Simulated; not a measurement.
CFNSi, SMILES `[C-]#[N+][Si]F` (excited triplet) (charge 0, multiplicity 3). This triplet is an excited state, 2.57 eV above the relaxed singlet at the level frozen-core CCSD(T)/cc-pVTZ.

Cartesian coordinates (Å):
SMILES: [C-]#[N+][Si]F
```xyz
4

C     -1.9397    -0.1290     0.1877
N     -0.7923     0.1098     0.0331
Si     0.8193     0.5789    -0.2198
F      1.9127    -0.5598    -0.0009
```
Charge 0, spin multiplicity 3.

Problem. Give the natural occupations of the active orbitals, the CASSCF energy and the corrected energy for frozen-core SC-NEVPT2@CASSCF(6e,6o)/cc-pVTZ // PBE0-D3(BJ)/def2-TZVP run with an electronic-structure code.

Solution. 
```
Item                                              Value
-------------------  ----------------------------------
natural occupations  1.96, 1.95, 1.00, 1.00, 0.05, 0.04
CASSCF energy                              -480.8002 Ha
corrected energy                           -481.3598 Ha
```
